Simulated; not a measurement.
Species: I. Configuration: [Kr] 4d10 5s2 5p5 (the NIST ground configuration).

Method: scalar-relativistic Kohn-Sham, BLYP, spin-unpolarised, spherical densities, point nucleus; computed with a radial shooting solver on a logarithmic mesh with Libxc functionals.

Energy parts (hartree):
| part | energy |
|---|---|
| total | -7117.06465 |
| kinetic | 7470.96734 |
| electron-nucleus | -17220.27084 |
| Hartree | 2813.90891 |
| exchange-correlation | -181.67006 |

Orbitals (lengths in bohr, moments of r in powers of bohr; r(max) is where P^2 peaks):
orbital,occ.,eigenvalue (hartree),<r^2>,r(max),<1/r>
1s,2,-1212.353,0.001005,0.01754,56.84
2s,2,-187.3077,0.01619,0.09911,13.02
2p,6,-168.1252,0.01282,0.07947,12.46
3s,2,-37.78973,0.1128,0.2857,4.667
3p,6,-31.57517,0.1130,0.2794,4.437
3d,10,-22.26530,0.09860,0.2317,4.199
4s,2,-6.62535,0.6185,0.6803,1.888
4p,6,-4.67748,0.7150,0.7147,1.728
4d,10,-1.83956,0.9959,0.7779,1.441
5s,2,-0.63510,4.366,1.698,0.6660
5p,5,-0.25409,7.166,2.023,0.5224

The highest occupied level is 5p at -6.914 eV. The density falls to 0.001 e/bohr^3 at r = 4.54 bohr. For comparison, the ionisation energy in NIST's Atomic Spectra Database is 10.451 eV (measured). In exact Kohn-Sham theory the highest level is minus the ionisation energy, but local and semilocal functionals leave it too shallow, through self-interaction and a potential that decays too fast; potentials with the right tail come closer. Summed over all electrons, <r^2> = 62.05 bohr^2, which gives a Langevin (diamagnetic) susceptibility term of -49.1 x 10^-6 cm^3/mol.

Beside tabulated values, note that spin-unpolarised runs miss the spin-polarisation part of the exchange energy of open shells.

Run time: the run behind this took 0.09 s (wall time) on one thread (processor not recorded).
